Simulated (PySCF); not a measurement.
## Electron correlation in Po⁴⁺ (polonium, charge +4)

Starting occupation: [Xe] 4f14 5d10 6s2. Calculation: PySCF 2.14, in x2c-TZVPPall-2c with one added diffuse shell each of s, p, d, f type (12s12p10d4f, 126 functions); X2C-1e with screened-nucleus spin-orbit coupling, Gaussian nucleus. Frozen: [Kr] 4d10 4f14; 20 electrons correlated; the 26 highest virtual spinors left out.

MP2 pair energies summed by pair of shells (mhartree):

| pair | energy | share (%) |
| --- | --- | --- |
| 5d3/2-5d5/2 | -116.38 | 23.2 |
| 5d5/2-5d5/2 | -84.79 | 16.9 |
| 5d5/2-6s1/2 | -64.67 | 12.9 |
| 5d3/2-6s1/2 | -42.13 | 8.4 |
| 5d3/2-5d3/2 | -36.15 | 7.2 |
| 5d5/2-5p3/2 | -28.61 | 5.7 |
| 6s1/2-6s1/2 | -21.51 | 4.3 |
| 5d3/2-5p3/2 | -20.35 | 4.1 |
| 5d5/2-5p1/2 | -14.36 | 2.9 |
| 5p3/2-5p3/2 | -11.02 | 2.2 |
| 5p1/2-5p3/2 | -9.94 | 2.0 |
| 5d3/2-5p1/2 | -9.20 | 1.8 |
| 5d5/2-5s1/2 | -9.15 | 1.8 |
| 5p3/2-6s1/2 | -8.65 | 1.7 |
| 5p3/2-5s1/2 | -6.77 | 1.3 |
| 5d3/2-5s1/2 | -6.12 | 1.2 |
| 5p1/2-5s1/2 | -3.37 | 0.7 |
| 5p1/2-6s1/2 | -3.29 | 0.7 |
| 5p1/2-5p1/2 | -2.64 | 0.5 |
| 5s1/2-5s1/2 | -1.93 | 0.4 |
| 5s1/2-6s1/2 | -1.13 | 0.2 |

Total MP2 correlation energy: -502.18 mhartree.

The virtual space was cut to 106 spinors, which keep -498.51 of the -502.18 mhartree of MP2 correlation.

```json
{"level": "CCSD", "correlation energy (mhartree)": "-464.12"}
```

Diagnostics: T1 = 0.0043, largest double amplitude 0.074.

Is a single reference adequate?

Mostly. T1 lies below 0.03, but a double amplitude of this size points to a near-degeneracy that CCSD handles and MP2 describes poorly.

This basis was not built for core-valence correlation, so the inner-shell part is incomplete.

Timing: of two timed runs behind this, the shorter needed 2.1 s of wall time and the longer 4 min, on 4 threads of Arm Neoverse V2. The hosts were shared with other jobs, which can slow a run. Work shared with other runs, such as the integrals, isn't counted.
